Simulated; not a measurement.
Results at the PBE0-D4/def2-TZVP geometry: HOMO–LUMO gap (PBE/def2-TZVPP) 3.58 eV; size of the dipole moment (PBE/def2-TZVPP) 0.78 D; LUMO energy (ωB97M-V/def2-TZVPP) -0.45 eV.

Question: Which molecule gave them?
A. `[GeH3][Al]1[CH]=[CH]1`
B. `[F][Al]1[SiH2]C[SiH2]1`
C. `[NH2][Al]([OH])[SiH2]Cl`
D. `C#[C][AlH][GeH3]`

Answer: D. The others give `[NH2][Al]([OH])[SiH2]Cl`: 4.78, 2.76, 0.98; `[F][Al]1[SiH2]C[SiH2]1`: 2.81, 1.30, -0.44; `[GeH3][Al]1[CH]=[CH]1`: 3.36, 0.78, 0.48.

Wall times of runs on species here: PBE0-D4/def2-TZVP vibrational analysis (2 runs), 3.4 to 3.7 min each. They ran on 2 threads of Arm Neoverse V1. Shared hosts; development build.
